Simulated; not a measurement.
Consider the atomization: `[NH2][Al]1[CH2][Al]1[SiH3]` → 2 Al• + C• + 7 H• + N• + Si•.

Gas-phase electronic energies from the program, PBE0-D4/def2-TZVP geometries. CCSD(T)/CBS adds triple-zeta CCSD(T) − MP2 to the extrapolated MP2 energy (def2 sets, frozen cores). This one scheme is used for every species, atoms too. DFT in def2-TZVPP. No spin–orbit coupling; open shells (•) take unrestricted orbitals. Spin–orbit coupling would lower the free atoms: a little for Al, C, Si. Each species was taken in one conformer, which may not be the lowest.

```json
{"species": "`[NH2][Al]1[CH2][Al]1[SiH3]`", "B97M-V energy (Eh)": "-871.27317"}
{"species": "Al•", "B97M-V energy (Eh)": "-242.29747"}
{"species": "C•", "B97M-V energy (Eh)": "-37.85881"}
{"species": "H•", "B97M-V energy (Eh)": "-0.50030"}
{"species": "N•", "B97M-V energy (Eh)": "-54.59822"}
{"species": "Si•", "B97M-V energy (Eh)": "-289.29108"}
```

(1) Work out ΔE.

Largest T1 diagnostic among the species: 0.018.

## Answers

(1) ΔE = 7 × (-0.50030) + 2 × (-242.29747) + (-37.85881) + (-54.59822) + (-289.29108) − (-871.27317) = 1.42802 Eh = +3749.3 kJ/mol. CCSD(T)/CBS gives +3716.8 kJ/mol.

Leaving LDA and LC-ωPBE aside and taking each functional with its dispersion term where it has one, the values, not all of them listed here, spread over 133.6 kJ/mol, from BHLYP-D4 to B97M-V. LDA lies +470.7 kJ/mol from PBE without D4, its usual overbinding. From r2SCAN to r2SCAN0 (25 % exact exchange), in def2-TZVPP and without D4, ΔE moves by −53.6 kJ/mol: exact exchange takes away binding that semilocal exchange gives to molecules.

For atomizations the MP2-based limit and the directly extrapolated one differ by several kJ/mol either way, and by 10 to 25 for some Ge, Se and Sn compounds, so smaller differences from it don't rank the levels.

Wall-clock times of runs on species here (12 atoms): PBE0-D4/def2-TZVPP single point, 3.8 s; LC-wPBE/def2-TZVPP single point, 3.8 s; BHLYP-D4/def2-TZVPP single point, 4.9 s; PBE0-D4/def2-TZVP relaxation, 2.3 min; CCSD(T)/def2-TZVPP single point, 2.8 min; PBE0-D4/def2-TZVP vibrational analysis, 3.6 min. They ran on 4 threads of Arm Neoverse V2 (where recorded). Some hosts were shared, and the program was a development build.
